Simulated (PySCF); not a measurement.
One formula, CH10N2OSi2, several structures.

PySCF, CAM-B3LYP/def2-SVPD, density fitting, gas phase; each molecule at its own GFN2-xTB geometry, one conformer. Singlet excitations by full TDDFT with frozen cores and triplets by Tamm–Dancoff TDDFT. 

Torsions of the conformers computed, which needn't be the lowest (atom-mapped SMILES):
- `[CH3:1][NH:2][Si@H:3]([OH:4])[SiH2:5][NH2:6]`: C1–N2–Si3–O4 174°, N2–Si3–Si5–N6 73°, H–O4–Si3–N2 -51°, H–N6–Si5–Si3 -175°, H–N6–Si5–Si3 48°
- `[NH2:1][Si:2]([NH2:3])([OH:4])[CH2:5][SiH3:6]`: N1–Si2–C5–Si6 -67°, H–N1–Si2–N3 -64°, H–N1–Si2–N3 165°, H–N3–Si2–N1 69°, H–N3–Si2–N1 -64°, H–O4–Si2–N1 -175°
- `[CH3:1][NH:2][Si@H:3]([OH:4])[NH:5][SiH3:6]`: C1–N2–Si3–O4 -50°, N2–Si3–N5–Si6 173°, H–O4–Si3–N2 -63°
- `[CH3:1][O:2][Si@H:3]([NH2:4])[NH:5][SiH3:6]`: C1–O2–Si3–N4 57°, O2–Si3–N5–Si6 116°, H–N4–Si3–O2 -174°, H–N4–Si3–O2 51°
- `[CH3:1][O:2][Si@@H:3]([NH2:4])[SiH2:5][NH2:6]`: C1–O2–Si3–N4 -68°, O2–Si3–Si5–N6 -68°, H–N4–Si3–O2 180°, H–N4–Si3–O2 -44°, H–N6–Si5–Si3 -40°, H–N6–Si5–Si3 -178°
- `[CH3:1][NH:2][SiH2:3][NH:4][SiH2:5][OH:6]`: C1–N2–Si3–N4 177°, N2–Si3–N4–Si5 179°, Si3–N4–Si5–O6 -177°, H–O6–Si5–N4 54°
- `[CH3:1][O:2][SiH2:3][SiH:4]([NH2:5])[NH2:6]`: C1–O2–Si3–Si4 54°, O2–Si3–Si4–N5 133°, H–N5–Si4–Si3 -69°, H–N5–Si4–Si3 66°, H–N6–Si4–Si3 -38°, H–N6–Si4–Si3 -175°
- `[CH3:1][N:2]([SiH3:3])[Si@@H:4]([NH2:5])[OH:6]`: C1–N2–Si4–N5 -151°, H–N5–Si4–N2 -48°, H–N5–Si4–N2 179°, H–O6–Si4–N2 -71°
- `[CH3:1][NH:2][Si@@H:3]([NH2:4])[O:5][SiH3:6]`: C1–N2–Si3–N4 58°, N2–Si3–O5–Si6 -106°, H–N4–Si3–N2 176°, H–N4–Si3–N2 38°

Reference: `CN[Si@H](O)[SiH2]N`, with HOMO energy -8.11 eV, LUMO energy 0.37 eV, lowest singlet excitation 5.50 eV, lowest triplet excitation 5.05 eV, mean polarisability 85.7 au and dipole moment 1.65 D.

Changes against it:

```
             molecule  Δ electronic energy (kcal/mol)  Δ HOMO energy (eV)  Δ LUMO energy (eV)  Δ lowest singlet excitation (eV)  Δ lowest triplet excitation (eV)  Δ mean polarisability (au)  Δ dipole moment (D)
  CO[Si@@H](N)[SiH2]N                            +2.8               -0.38               +0.31                             +0.39                             +0.46                        -0.4                +0.58
     CN[SiH2]N[SiH2]O                           -17.6               -0.16               +0.52                             +0.57                             +0.76                        -3.6                +0.78
    CO[SiH2][SiH](N)N                            +5.8               -0.09               +0.09                             -0.13                             -0.19                        +0.7                -0.11
CN([SiH3])[Si@@H](N)O                           -20.1               -0.13               +0.60                             +0.75                             +0.97                        -3.9                -0.60
  CN[Si@@H](N)O[SiH3]                           -33.1               -0.13               +0.61                             +0.77                             +0.98                        -4.1                -0.87
```

Rows whose labels were lost:

| row | Δ electronic energy (kcal/mol) | Δ HOMO energy (eV) | Δ LUMO energy (eV) | Δ lowest singlet excitation (eV) | Δ lowest triplet excitation (eV) | Δ mean polarisability (au) | Δ dipole moment (D) |
| --- | --- | --- | --- | --- | --- | --- | --- |
| P | -31.3 | -0.72 | +0.35 | +1.03 | +1.20 | -2.6 | -0.44 |
| Q | -20.5 | -0.74 | +0.52 | +1.04 | +1.20 | -4.1 | -0.94 |
| R | -20.9 | -0.18 | +0.53 | +0.60 | +0.81 | -3.4 | +0.51 |

Question: Which row belongs to which of `N[Si](N)(O)C[SiH3]`, `CN[Si@H](O)N[SiH3]` and `CO[Si@H](N)N[SiH3]`?

Answer: P = `N[Si](N)(O)C[SiH3]`, Q = `CO[Si@H](N)N[SiH3]` and R = `CN[Si@H](O)N[SiH3]`. P and Q are told apart most clearly by the electronic energy (-31.3 against -20.5 kcal/mol); P and R are told apart most clearly by the electronic energy (-31.3 against -20.9 kcal/mol); Q and R are told apart most clearly by the dipole moment (-0.94 against +0.51 D); R comes close to the labelled row of `CN[SiH2]N[SiH2]O` in every column.

Question: Which row has the smallest HOMO–LUMO gap and which the largest, and does the HOMO or the LUMO shift more there?

Answer: Smallest, counted from the reference: `CO[SiH2][SiH](N)N`, +0.18 eV (HOMO -0.09, LUMO +0.09), the larger shift being that of neither alone. Largest: Q, +1.26 eV (HOMO -0.74, LUMO +0.52), the larger shift being that of the HOMO. The gap of the reference itself lies below all of them.

Question: Fit a straight line for the change of the lowest singlet excitation against that of the lowest triplet excitation over the labelled rows, and test it on P, Q and R.

Answer: Over the 5 labelled rows the slope is 0.756 eV/eV, the intercept +0.02 eV, r = 1.00 and the standard error 0.02 eV. P: predicted +0.93, computed +1.03 eV; Q: predicted +0.93, computed +1.04 eV; R: predicted +0.63, computed +0.60 eV. The mean miss is 0.083 eV, against 0.42 eV for guessing the labelled rows' mean: the line carries over to these rows.

Timing: 9 timed runs behind this (TDDFT CAM-B3LYP/def2-SVPD; inputs of 16 atoms) needed 32 to 81 s of wall time each (median 76 s), on one thread of Arm Neoverse N1 or Arm Neoverse V2. The hosts were shared, so the times are rough.
